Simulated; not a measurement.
Input (wB97X/def2-TZVPD):

Input:
```yaml
crystal:
  periodic: [false, false, false]
  atoms:
    - {symbol: C, position_ang: [0.03434502, -0.57922268, -0.11175593]}
    - {symbol: N, position_ang: [-1.15449918, -1.10532927, 0.07153505]}
    - {symbol: S, position_ang: [0.69612047, 0.86592196, -0.00741171]}
    - {symbol: H, position_ang: [-1.30630618, -2.09085571, -0.06953560]}
    - {symbol: H, position_ang: [-1.95619727, -0.55125461, 0.35791320]}
basis:
  gaussian:
    orbitals: def2-TZVPD
hamiltonian:
  xc: {name: wB97X}
total_charge: -1
```

Output:

```
Functional definition: wB97X
integrals: 0.06 GiB planned
751 factors; their error is unknown
integrals: 0.10 GiB planned
216 factors; integrals over basis functions are off by at most 4.8e-5 eV
mean field: 0.58 GiB planned
mean field evaluation 1: about -13393.1871 eV, gradient 1.6e1 eV
mean field evaluation 2: about -13393.9947 eV, gradient 8.0e0 eV
mean field evaluation 4: about -13394.1720 eV, gradient 1.2e0 eV
mean field evaluation 8: about -13394.1817 eV, gradient 5.7e-2 eV
mean field evaluation 16: about -13394.2003 eV, gradient 3.5e-4 eV
mean field -13394.20032210 eV, -492.2277829220 hartree, gradient 4.6e-5 eV, S^2 0.000000; 0 other end points of the search recorded, 0 dependent functions left out
reference -13394.20028647 eV, -492.2277816128 hartree; 16, 16 occupied and 122, 122 virtual orbitals, 751 factors
Total energy: -13394.20028647 eV, -492.2277816128 hartree
```

This state (charge -1, singlet) is run at the relaxed geometry of the species with charge 0 and multiplicity 2.
